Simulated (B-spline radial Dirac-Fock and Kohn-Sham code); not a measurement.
# Scattering functions of Nd⁵³⁺

System: neodymium as Nd⁵³⁺ in the configuration [He] 2s2 2p3.

Calculated with an atomic code on a B-spline grid, using Dirac-Fock orbitals of the configuration average with a finite nucleus. f₀ is the Fourier transform of the spherical electron density, S the Waller-Hartree incoherent function, and s = sin θ/λ. The electron scattering factor follows from the Mott-Bethe formula f_e = 0.023934 Å⁻¹·(Z − f₀)/s².

```csv
s (Å⁻¹),f₀,S,f_e (Å)
0,7.000,0.000,–
0.03,7.000,0.000,1409.455
0.04,6.999,0.001,792.823
0.06,6.999,0.002,352.370
0.07,6.998,0.002,258.887
0.09,6.997,0.004,156.614
0.12,6.995,0.007,88.099
0.15,6.992,0.011,56.387
0.2,6.985,0.020,31.721
0.26,6.975,0.034,18.774
0.33,6.960,0.054,11.657
0.43,6.933,0.091,6.869
0.55,6.890,0.148,4.202
0.71,6.819,0.245,2.525
0.91,6.706,0.395,1.540
1.18,6.515,0.644,0.919
1.52,6.222,1.019,0.557
1.96,5.776,1.570,0.338
2.53,5.132,2.319,0.205
3.27,4.281,3.226,0.125
4.21,3.322,4.134,0.077
5.44,2.408,4.898,0.047
7.02,1.747,5.441,0.028
```

f₀ starts at the number of electrons, 7, and has fallen to half at s ≈ 4.04 Å⁻¹. The sum of ⟨r²⟩ over the electrons is 0.04975 bohr². For an ion f_e diverges as s goes to zero, because of the net charge.
